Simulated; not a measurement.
Starting geometry of a relaxation: Li3O2, start arrangement: zigzag chain, atoms in the order O-Li-Li-Li-O.

```xyz
5

O     -0.4537     0.0000    -3.9475
Li     0.6806     0.0000    -1.9738
Li    -0.4537     0.0000     0.0000
Li     0.6806     0.0000     1.9738
O     -0.4537     0.0000     3.9475
```
Charge 0, spin multiplicity 2.

Problem. Does this structure survive relaxation with B3LYP (VWN5)-D3(BJ)/def2-TZVP, unrestricted as run, and what comes out?

Solution. After 40 energy evaluations the energy has fallen by 169.1 kcal/mol and the atoms rearrange to a network that is a linear chain Li–O–Li–O–Li. Against the start: No longer counted as bonds: Li2–Li3 (2.28 → 3.39 Å), Li3–Li4 (2.28 → 3.39 Å). Newly counted as bonds: O1–Li3 (3.95 → 1.75 Å), Li3–O5 (3.95 → 1.75 Å). The end point (D∞h): minimum.

Final geometry:
```xyz
5

O     -0.0043    -0.0054    -1.7502
Li    -0.0079    -0.0111    -3.3883
Li    -0.0003    -0.0001     0.0000
Li     0.0087     0.0113     3.3883
O      0.0040     0.0053     1.7502
```

Another start of this set ends 40.7 kcal/mol lower at this level (three-dimensional, 6 bonds (3 Li with 2 neighbours, 2 O with 3 neighbours); D3h). At the end point <S²> = 0.78. This linear structure has bending modes that are not degenerate, as happens for one component of a Π or Δ state; one real determinant describes such a state only in part. The multiplicity was held at 2; other spin states were not compared, and one may lie lower. Bonds are judged by distance (1.2 times the sum of covalent radii, 1.32 for bridging hydrogen, 1.5 where pieces are held stiffly; atoms across a flat four-ring of two O, N, S or halogen bridges, and doubly bridged s-block atoms, are not joined).
